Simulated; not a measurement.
## Reading a saddle point

A first-order saddle point of CH₆Cl₂OSi, singlet, PBE0-D4/def2-TZVP, with one imaginary mode of 196i cm⁻¹:

```
atom    x (Å)    y (Å)    z (Å)
 Si1  -0.6444  -0.2602  -1.1332
 Cl2   1.6684   0.3919  -1.9693
  H3  -0.5505  -1.2356  -2.2277
  H4  -1.7578  -0.7460  -0.2653
 Cl5  -1.3173   1.6320  -1.5234
  H6   1.3592  -0.0387  -0.2728
  O7   0.5155  -0.4007   0.2286
  C8   0.2356   0.0842   1.5525
  H9  -0.7722  -0.2346   1.8098
 H10   0.3048   1.1718   1.5706
 H11   0.9588  -0.3642   2.2303
```

Program: an electronic-structure code. Basis: def2-TZVPP and def2-QZVPP. Cores are frozen in the correlated methods. Extrapolation: Hartree–Fock as exp(−7.88 √X), correlation as X^−2.97.

Task: Which contacts change along the imaginary mode, and what lies on either side? (A judgement: the text doesn't fix the answer.)

Result: The calculation gives: The step is SiH₂Cl₂ ([Cl][SiH2][Cl]) + CH₄O ([CH3][OH]) → CH₅ClOSi ([CH3][O][SiH2][Cl]) + HCl, with the molecules in contact on both sides. Shortening one way: Si1–O7, Cl2–H6; lengthening the same way: Si1–Cl2, H6–O7.
| pair | one side (Å) | saddle (Å) | other side (Å) |
| --- | --- | --- | --- |
| Si1–O7 | 3.19 | 1.79 | 1.64 |
| Cl2–H6 | 2.77 | 1.78 | 1.30 |
| Si1–Cl2 | 2.05 | 2.54 | 4.32 |
| H6–O7 | 0.96 | 1.05 | 1.81 |

Task: Which side is lower, and how far does the saddle lie above each? (Judge from chemistry; the value comes from the calculation.)

Result: By the calculation: The side with Si1–O7, Cl2–H6 short is lower by 3.77 kcal/mol; the saddle lies 22.87 kcal/mol above it and 19.10 kcal/mol above the other (CCSD(T) at an estimated basis limit (MP2 extrapolated from triple and quadruple zeta, plus CCSD(T) − MP2 in triple zeta); electronic energies).

T1 diagnostic: at most 0.011.

The step is the kind of ligand exchange by which a precursor binds to a hydroxyl group, or is hydrolysed, in atomic layer deposition of oxides.

Labels in which every atom is bracketed show which atoms are joined, not bond orders.

For scale, one of the runs: CCSD(T)/def2-TZVPP, 272 basis functions, launched by `dft run in.yaml --threads 8 --pin off --events-out ev --progress --plain --max-ram 19148MiB`. Hardware: 8 CPU threads of an Arm Neoverse V2, shared host. Wall time 2.1 min; peak host memory 6.9 GiB.
